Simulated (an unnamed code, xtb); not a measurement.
One start relaxed at several levels (xtb for GFN2-xTB, else the unnamed code in def2-TZVP; the unnamed code runs restricted): AlBF6, start arrangement: direct bond, ends eclipsed.

```xyz
8

Al    -0.3021    -0.6403    -0.6740
B      0.3314     0.7025     0.7395
F     -0.5785     0.1915    -2.2233
F     -1.8216    -1.4048    -0.1496
F      0.9295    -1.9039    -0.9084
F      0.4105     1.9932     0.1772
F     -0.5742     0.7287     1.8199
F      1.6051     0.3333     1.2188
```
Charge 0, spin multiplicity 1.

The start has about C3v symmetry, which a relaxation tends to keep; saddle points are then followed down their imaginary modes, and whether a run stops on one can hang on numerical noise. Bonds are judged by distance (1.2 times the sum of covalent radii, 1.32 for bridging hydrogen, 1.5 where pieces are held stiffly; atoms across a flat four-ring of two O, N, S or halogen bridges, and doubly bridged s-block atoms, are not joined).

```json
[
 {"level": "GFN2-xTB", "first stationary point": "saddle of order 3, 80i, 80i, 33i cm⁻¹", "lowering from it (kcal/mol)": "10.2", "final structure": "three-dimensional, 7 bonds (1 Al with 4 neighbours, 1 B with 3 neighbours, 5 F with 1 neighbour, 1 F with 2 neighbours)", "point group": "C1", "Al–F bonds (Å)": "1.636 to 1.942", "B–F bonds (Å)": "1.287 to 1.326", "lowest mode (cm⁻¹)": "4i", "rough cost (core-s, shared machine)": "-"},
 {"level": "PBE0-D3(BJ)", "first stationary point": "no bound minimum reached, the pieces drift apart", "lowering from it (kcal/mol)": "0.0", "final structure": "separated AlF3 + BF3 (closest contact Al···B 12.9 Å), FB(F)F.[F][Al]([F])[F]", "point group": "C3v", "Al–F bonds (Å)": "1.629", "B–F bonds (Å)": "1.311", "lowest mode (cm⁻¹)": "-", "rough cost (core-s, shared machine)": "1000"}
]
```

PBE0-D3(BJ): Another start of this set ends 19.1 kcal/mol lower at this level (three-dimensional, 8 bonds (1 Al with 4 neighbours, 1 B with 4 neighbours, 4 F with 1 neighbour, 2 F with 2 neighbours); C2v).
PBE0-D3(BJ): Distances between the pieces and their soft modes are only loosely converged.
